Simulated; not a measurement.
Job for B(H)3(HNMe2) cation (C₂H₁₀BN), SMILES B.CNC (of its parts, which are bonded in the computed structure), charge +1, multiplicity 2, CAM-B3LYP/def2-SVPD. Coordinates come from a B3LYP-D3(BJ)/def2-SVP optimisation. The spin state was assumed, not searched. The isomer is the one that the SMILES or the coordinates give; other isomers of the formula were not compared.

Input:
```yaml
crystal:
  periodic: [false, false, false]
  atoms:
    - {symbol: B, position_ang: [1.16776661, 0.32341737, 0.89995950]}
    - {symbol: H, position_ang: [2.18255919, -0.43300076, 0.66495001]}
    - {symbol: H, position_ang: [2.08456562, 0.59253045, 0.03813724]}
    - {symbol: H, position_ang: [1.14223057, 0.93062198, 1.92308524]}
    - {symbol: C, position_ang: [-0.00452381, -1.14719204, -0.85299913]}
    - {symbol: N, position_ang: [-0.15313511, -0.15959477, 0.26635700]}
    - {symbol: C, position_ang: [-0.99819924, 1.02572535, -0.13661412]}
    - {symbol: H, position_ang: [-0.99816769, -1.45809672, -1.20008947]}
    - {symbol: H, position_ang: [0.53725172, -0.66690929, -1.67847832]}
    - {symbol: H, position_ang: [0.55398551, -2.02174070, -0.49552637]}
    - {symbol: H, position_ang: [-0.66628387, -0.63000727, 1.02500890]}
    - {symbol: H, position_ang: [-1.97681967, 0.66569283, -0.48052938]}
    - {symbol: H, position_ang: [-0.48968252, 1.55865268, -0.95012960]}
    - {symbol: H, position_ang: [-1.12018797, 1.69113350, 0.72695475]}
basis:
  gaussian:
    orbitals: def2-SVPD
hamiltonian:
  xc: {name: CAM-B3LYP}
total_charge: 1
magnetization: {spin_polarized: true, initial_magnetization: 1}
```

Log of the run:

```
WARN dft: RAYON_NUM_THREADS=1 ignored (pool sized by the plan → 1); use --threads N
Functional definition: CAM-B3LYP
integrals: 0.09 GiB planned
1312 factors; their error is unknown
integrals: 0.12 GiB planned
587 factors; integrals over basis functions are off by at most 2.7e-6 eV
mean field: 1.19 GiB planned
mean field evaluation 1: about -4381.5050 eV, gradient 4.0e1 eV
mean field evaluation 2: about -4382.4224 eV, gradient 3.9e1 eV
mean field evaluation 4: about -4389.0214 eV, gradient 1.6e0 eV
mean field evaluation 8: about -4389.0308 eV, gradient 7.5e-2 eV
mean field evaluation 16: about -4388.9879 eV, gradient 1.9e-4 eV
mean field -4388.98785952 eV, -161.2923288747 hartree, gradient 8.6e-5 eV, S^2 0.752553; 0 other end points of the search recorded, 0 dependent functions left out
reference -4388.98798586 eV, -161.2923335175 hartree; 17, 16 occupied and 143, 144 virtual orbitals, 1312 factors
Total energy: -4388.98798586 eV, -161.2923335175 hartree
```

Self-consistency was reached.

Cost: roughly 7 core-seconds.
